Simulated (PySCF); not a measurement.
Estimate the missing entries of this data sheet.

Compound: C₅H₉NO.
Numbering: `[CH3:1][N:2]([CH3:3])/[CH:4]=[CH:5]/[CH:6]=[O:7]` (hydrogens: H8, H9, H10 on C1; H11, H12, H13 on C3; H14 on C4; H15 on C5; H16 on C6)

Structure used (PBE0-D3(BJ)/def2-TZVP), in Å, numbered top down from 1:
```xyz
16
C5H9NO angstrom
C     -1.277    1.207    0.177
N     -0.786   -0.141    0.060
C     -1.750   -1.211    0.104
C      0.526   -0.393    0.150
C      1.536    0.501    0.311
C      2.899    0.024    0.339
O      3.255   -1.133    0.216
H     -1.221    1.574    1.209
H     -0.691    1.875   -0.457
H     -2.316    1.242   -0.149
H     -2.507   -1.075   -0.674
H     -1.247   -2.162   -0.065
H     -2.260   -1.257    1.074
H      0.807   -1.440    0.072
H      1.362    1.563    0.434
H      3.661    0.818    0.495
```

```tsv
property	level	value
rotational constants A, B, C	PBE0-D3(BJ)/def2-TZVP	?
dipole moment	B97-2/pcSseg-2	?
HOMO energy	B97-2/pcSseg-2	?
LUMO energy	B97-2/pcSseg-2	?
13C chemical shifts (computed TMS as zero) by class	GIAO B97-2/pcSseg-2	189.6 (C6), 155.5 (C4), 102.0 (C5), 42.3 (C1/C3) ppm
1H chemical shifts (computed TMS as zero) by class	GIAO B97-2/pcSseg-2	?
isotropic shieldings of nuclei other than C and H, by class	GIAO B97-2/pcSseg-2	165 (N2), -202 (O7) ppm
```

The electronic properties come from PySCF, for the isolated species, density fitting. Isolated species at its PBE0-D3(BJ)/def2-TZVP geometry (one conformer only). NMR classes are plain means over equivalent atoms (diastereotopic ones count apart unless rotation or inversion swaps them), as if these changed places fast; in this geometry the members of some classes differ.

Problem. The dipole moment?

Solution. 5.89 D.

Problem. What are the rotational constants A, B, C?

Solution. 6.374, 1.353, 1.133 GHz.

Problem. The HOMO energy?

Solution. -5.94 eV.

Problem. Give the 1H chemical shifts (computed TMS as zero) by class.

Solution. 9.65 (H16), 7.82 (H14), 5.05 (H15), 2.84 (H8/H9/H10/H11/H12/H13) ppm.

Problem. Give the LUMO energy.

Solution. -0.92 eV.

With B = h/(8π²I), that is 505.379 GHz u Å² over I, the principal moments of inertia are 79.3, 373.5 and 446.0 u Å² (most abundant isotopes). In atomic units the dipole is 2.32 e·bohr (1 au = 2.5417 D). The rotational constants make it an asymmetric top with κ = (2B − A − C)/(A − C) = -0.92, nearer the prolate limit (−1).

Wall times with 16 atoms in the input: B97-2/pcSseg-2 NMR shielding, 99 s; PBE0-D3(BJ)/def2-TZVP geometry optimisation, 8.3 min. They ran on one thread of Arm Neoverse V1. The times give a sense of scale, and aren't a controlled comparison. The hosts were shared with other jobs.
